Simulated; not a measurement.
Species: SiHCl, charge 0, singlet. This is chlorosilylene, whose ground state is the singlet. SiHCl (SMILES [SiH]Cl).
wB97X-D3(BJ)/def2-SVP geometry:
```xyz
3

Si    -0.7669    -0.7898    -0.0785
Cl     0.6803     0.7088    -0.0199
H     -0.8284    -0.9917     1.4366
```
Charge 0, spin multiplicity 1.

Hartree-Fock and CCSD(T) correlation energies in hartree. Radicals and triplets start from unrestricted determinants; spin-orbit coupling is neglected. Cores are frozen in correlated methods. No relativity. The restricted determinant of HClSi ([SiH]Cl, singlet) is unstable towards broken spin symmetry in at least one set run.

| basis | X | E(HF) | E(corr, CCSD(T)) |
|---|---|---|---|
| cc-pV(T+d)Z | 3 | -749.04353 | -0.33725 |
| cc-pV(Q+d)Z | 4 | -749.04985 | -0.36386 |
| cc-pV(5+d)Z | 5 | -749.05101 | withheld |

Task: Fit E(corr) = E∞ + A/X³ to X = 3 and 4, predict X = 5, and compare with the run.

Result: A = (-0.33725 - (-0.36386))/(1/27 - 1/64) = 1.2428; E∞ = -0.36386 - A/64 = -0.38328; at X = 5, E∞ + A/125 = -0.37334. The run gave -0.37265, 0.69 mEh above the prediction. The same form on X = 4 and 5 gives E∞ = -0.38187, 1.41 mEh above the first estimate.
